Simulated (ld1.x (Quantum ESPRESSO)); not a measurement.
# Building the RRKJ potential for manganese (PW91, fully relativistic).

The input file (ld1.x (Quantum ESPRESSO) 7.5):

```
&input
   title='Mn', zed=25., rel=2, dft='PW91', iswitch=3,
   config='[Ar] 3d4 4s0 4p0 4f-2', rel_dist='average',
   nld=7, rlderiv=1.60, eminld=-11.0, emaxld=5.0, deld=0.04
 /
 &inputp
   pseudotype=2, tm=.false., lloc=0,
   nlcc=.false.,
   file_pseudopw='Mn.UPF', file_wfcaegen='ae.wfc', file_wfcncgen='nc.wfc', file_beta='beta', file_chi='chi'
 /
4
3P  2  1   6.00   0.00  1.40  1.40  0.0
3D  3  2   4.00   0.00  1.45  1.45  0.0
4F  4  3  -2.00  -0.10  1.20  1.20  0.0
3S  1  0   2.00   0.00  1.15  1.15  0.0
 &test
   configts(1)='3s2 3p6 3d4 4s0 4p0'
 /
```

Command:

```bash
ld1.x < Mn.in > Mn.out
```

Output (shortened: banner, matrices, multipoles, cross overlaps and the repeated all-electron block are left out):

```
Program LD1 v.7.5
     --------------------------- All-electron run ----------------------------

     Mn
     dirac relativistic calculation

     atomic number is 25.00
     dft =PW91   lsd =0 sic =0 latt =0  beta=0.20 tr2=1.0E-14
     Exchange-correlation= PW91
                           (   1   4   2   2   0   0   0)
     mesh =1187 r(mesh) = 100.09544 a.u. xmin = -7.00 dx = 0.01250
     1 Ry =  13.60569312 eV, c = 137.03599908

     n l j   nl                  e(Ry)          e(Ha)          e(eV)
     Spin orbit split results
     1 0 0.5 1S 1( 2.00)      -475.2976      -237.6488     -6466.7538
     2 0 0.5 2S 1( 2.00)       -57.4079       -28.7040      -781.0745
     2 1 0.5 2P 1( 2.00)       -49.5712       -24.7856      -674.4502
     2 1 1.5 2P 1( 4.00)       -48.8040       -24.4020      -664.0123
     3 0 0.5 3S 1( 2.00)        -8.9562        -4.4781      -121.8557
     3 1 0.5 3P 1( 2.00)        -6.7065        -3.3533       -91.2469
     3 1 1.5 3P 1( 4.00)        -6.6102        -3.3051       -89.9359
     3 2 1.5 3D 1( 1.60)        -3.0427        -1.5214       -41.3981
     3 2 2.5 3D 1( 2.40)        -3.0323        -1.5161       -41.2565
     4 0 0.5 4S 1( 0.00)        -2.2306        -1.1153       -30.3485
     4 1 0.5 4P 1( 0.00)        -1.7461        -0.8730       -23.7568
     4 1 1.5 4P 1( 0.00)        -1.7345        -0.8673       -23.5996
     Averaged results
     1 0     1S 1( 2.00)      -475.2976      -237.6488     -6466.7538
     2 0     2S 1( 2.00)       -57.4079       -28.7040      -781.0745
     2 1     2P 1( 6.00)       -49.0597       -24.5299      -667.4916
     3 0     3S 1( 2.00)        -8.9562        -4.4781      -121.8557
     3 1     3P 1( 6.00)        -6.6423        -3.3211       -90.3729
     3 2     3D 1( 4.00)        -3.0365        -1.5182       -41.3131
     4 0     4S 1( 0.00)        -2.2306        -1.1153       -30.3485
     4 1     4P 1( 0.00)        -1.7384        -0.8692       -23.6520

     final scf error:  9.3E-15 reached in  38 iterations

     Etot =   -2313.104791 Ry,   -1156.552395 Ha,  -31471.393947 eV

     Ekin =    2342.862243 Ry,    1171.431121 Ha,   31876.264707 eV
     Encl =   -5467.133318 Ry,   -2733.566659 Ha,  -74384.138182 eV
     Eh   =     913.834451 Ry,     456.917225 Ha,   12433.351100 eV
     Exc  =    -102.668167 Ry,     -51.334083 Ha,   -1396.871571 eV

     normalization and overlap integrals

     s(1S/1S) =  1.000000  <r> =   0.0609  <r2> =    0.0050  r(max) =   0.0400
     s(2S/2S) =  1.000000  <r> =   0.2793  <r2> =    0.0922  r(max) =   0.2331
     s(2P/2P) =  1.000000  <r> =   0.2451  <r2> =    0.0740  r(max) =   0.1861
     s(2P/2P) =  1.000000  <r> =   0.2480  <r2> =    0.0756  r(max) =   0.1885
     s(3S/3S) =  1.000000  <r> =   0.8438  <r2> =    0.8201  r(max) =   0.7361
     s(3P/3P) =  1.000000  <r> =   0.8831  <r2> =    0.9155  r(max) =   0.7454
     s(3P/3P) =  1.000000  <r> =   0.8914  <r2> =    0.9327  r(max) =   0.7547
     s(3D/3D) =  1.000000  <r> =   1.0425  <r2> =    1.3641  r(max) =   0.7361
     s(3D/3D) =  1.000000  <r> =   1.0458  <r2> =    1.3725  r(max) =   0.7361
     s(4S/4S) =  1.000000  <r> =   2.3456  <r2> =    6.1859  r(max) =   2.1035
     s(4P/4P) =  1.000000  <r> =   2.6497  <r2> =    7.9091  r(max) =   2.4136
     s(4P/4P) =  1.000000  <r> =   2.6654  <r2> =    8.0019  r(max) =   2.4136

     ------------------------ End of All-electron run ------------------------

     --------------------- Generating NC pseudopotential ---------------------

      Generating local pot.: lloc=0, matching radius rcloc =   1.1500

     Fully relativistic calculation: |psi|^2

     Wfc 3P LC norm =  0.99971502 SC norm =  0.00028449 missing  0.00000049

     Wfc 3P LC norm =  0.99971923 SC norm =  0.00027878 missing  0.00000199

     Wfc 3D LC norm =  0.99980746 SC norm =  0.00019245 missing  0.00000009

     Wfc 3D LC norm =  0.99980842 SC norm =  0.00018469 missing  0.00000688

      Wfc   3P  rcut= 1.393  Estimated cut-off energy=       94.24 Ry
      This function has    0 nodes for 0 < r <    1.393

      Wfc   3P  rcut= 1.393  Estimated cut-off energy=       94.17 Ry
      This function has    0 nodes for 0 < r <    1.393

      Wfc   3D  rcut= 1.464  Estimated cut-off energy=      109.71 Ry
      This function has    0 nodes for 0 < r <    1.464

      Wfc   3D  rcut= 1.464  Estimated cut-off energy=      109.70 Ry
      This function has    0 nodes for 0 < r <    1.464

      Wfc   4F  rcut= 1.199  Estimated cut-off energy=      196.33 Ry
      This function has    0 nodes for 0 < r <    1.199

      Wfc   4F  rcut= 1.199  Estimated cut-off energy=      196.33 Ry
      This function has    0 nodes for 0 < r <    1.199

     ------------------- End of pseudopotential generation -------------------

     Computing logarithmic derivative in   1.60784
     Message from routine run_pseudo:
     Warning: convergence not achieved
     Computing logarithmic derivative in   1.60784
     Computing the partial wave expansion
       no projector for channel:   0
     R is outside the sphere for l=    1 j= 0.50
     R is outside the sphere for l=    1 j= 1.50
     R is outside the sphere for l=    2 j= 1.50
     R is outside the sphere for l=    2 j= 2.50
     R is outside the sphere for l=    3 j= 2.50
     R is outside the sphere for l=    3 j= 3.50

     ---------------------- Testing the pseudopotential ----------------------

     Mn
     dirac relativistic calculation

     atomic number is 25.00   valence charge is 15.00
     dft =PW91   lsd =0 sic =0 latt =0  beta=0.20 tr2=1.0E-14
     mesh =1187 r(mesh) = 100.09544 xmin = -7.00 dx = 0.01250

     n l  j  nl             e AE (Ry)       e PS (Ry)    De AE-PS (Ry)
     1 0 0.5 3S   1( 2.00)       -8.95623       -8.95626        0.00002
     2 1 0.5 3P   1( 2.00)       -6.70652       -6.70652       -0.00000
     2 1 1.5 3P   1( 4.00)       -6.61016       -6.61017        0.00000
     3 2 1.5 3D   1( 1.60)       -3.04270       -3.04270       -0.00000
     3 2 2.5 3D   1( 2.40)       -3.03230       -3.03230        0.00001
     2 0 0.5 4S   1( 0.00)       -2.23057       -2.28440        0.05382  !
     3 1 0.5 4P   1( 0.00)       -1.74609       -1.75874        0.01265  !
     3 1 1.5 4P   1( 0.00)       -1.73453       -1.74736        0.01283  !

     eps = 4.2E-13  iter =201

     Etot =   -2313.104791 Ry,   -1156.552395 Ha,  -31471.393947 eV
     Etotps =  -201.531405 Ry,    -100.765702 Ha,   -2741.974445 eV

     Ekin =      92.667225 Ry,      46.333612 Ha,    1260.801824 eV
     Encl =    -384.684168 Ry,    -192.342084 Ha,   -5233.894735 eV
     Ehrt =     137.727952 Ry,      68.863976 Ha,    1873.884249 eV
     Ecxc =     -20.380550 Ry,     -10.190275 Ha,    -277.291515 eV
     Epseu=     -26.861863 Ry,     -13.430932 Ha,    -365.474266 eV

     ---------------------- End of pseudopotential test ----------------------
```

Note: ghost states, extra bound levels that the all-electron valence spectrum of the same l lacks: f7/2 at -413.8 eV, f5/2 at -312.0 eV. A true bound ghost makes a file unfit for plane-wave use.

Generation and configuration tests took about 3.6 s on one core of a shared server CPU.
